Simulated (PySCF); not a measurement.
From one molecule to another.

First species: C5H6Cl2.
Atom-mapped SMILES: `[Cl:1][CH:2]([Cl:3])[C@H:4]1[CH:5]=[CH:6][CH2:7]1` (hydrogens: H8 on C2; H9 on C4; H10 on C5; H11 on C6; H12, H13 on C7)

Second species: C4H7FS.
InChI=1S/C4H7FS/c1-2-3-4(5)6-3/h3-4H,2H2,1H3/t3-,4+/m0/s1

Levels: PBE0/def2-SVPD for dipole moment, HOMO energy, LUMO energy, HOMO–LUMO gap, static isotropic polarisability and electronic spatial extent ⟨r²⟩ about the centre of nuclear charge; TDDFT PBE0/def2-SVPD for lowest singlet excitation; TDA PBE0/def2-SVPD for lowest triplet excitation (Tamm–Dancoff); GFN2-xTB for rotational constant A and rotational constant C. Geometries: GFN2-xTB. Each species is one conformer at its optimised geometry, gas phase, non-relativistic unless stated; the electronic structure was computed with PySCF and density fitting.

The conformers computed, where there is a choice (atom-mapped SMILES and torsion angles):
- `[Cl:1][CH:2]([Cl:3])[C@H:4]1[CH:5]=[CH:6][CH2:7]1`: Cl1–C2–C4–C5 -167°
- `[CH3:1][CH2:2][C@@H:3]1[S:4][C@H:5]1[F:6]`: C1–C2–C3–S4 162°

Problem. Which has the higher rotational constant C?

Solution. The second: 1.483 GHz against 0.945 GHz, a difference of 0.538 GHz.

Problem. Which has the higher static isotropic polarisability?

Solution. The first: 83.7 au against 68.4 au, a difference of 15.3 au.

Problem. Which has the higher T1 energy?

Solution. The second: 4.64 eV against 4.33 eV, a difference of 0.31 eV.

Problem. Which has the higher LUMO energy?

Solution. The second: -0.13 eV against -0.38 eV, a difference of 0.25 eV.

Problem. Which has the higher S1 energy?

Solution. The first: 6.57 eV against 5.10 eV, a difference of 1.47 eV.

Problem. Which has the higher ⟨r²⟩?

Solution. The first: 1159 bohr² against 804 bohr², a difference of 355 bohr².

Problem. Which has the higher HOMO energy?

Solution. The second: -7.01 eV against -7.80 eV, a difference of 0.79 eV.

Problem. Which of the two has the higher HOMO–LUMO gap, and by how much?

Solution. The first: 7.42 eV against 6.88 eV, a difference of 0.54 eV.

On the first: The 6 singlets span 6.57 to 7.40 eV, and their oscillator strengths add up to 0.14. The vertical singlet–triplet gap S1 − T1 is 2.24 eV (TDDFT singlet less Tamm–Dancoff triplet; S1: HOMO→LUMO, weight 0.74; T1: HOMO→LUMO, weight 0.69).

On the second: The polarisability is 10.14 Å³ as a volume (1 au = 0.148185 Å³), or 1.22 au for each of the 56 electrons. The principal polarisabilities are 57.7, 65.8 and 81.8 au; their mean is the isotropic value.

Run times: of two timed runs behind this (TDDFT PBE0/def2-SVPD; inputs of 13 atoms), the shorter took 41 s of wall time and the longer 47 s, on one thread of Arm Neoverse N1 (where recorded). Some hosts were shared with other jobs, which can slow a run.
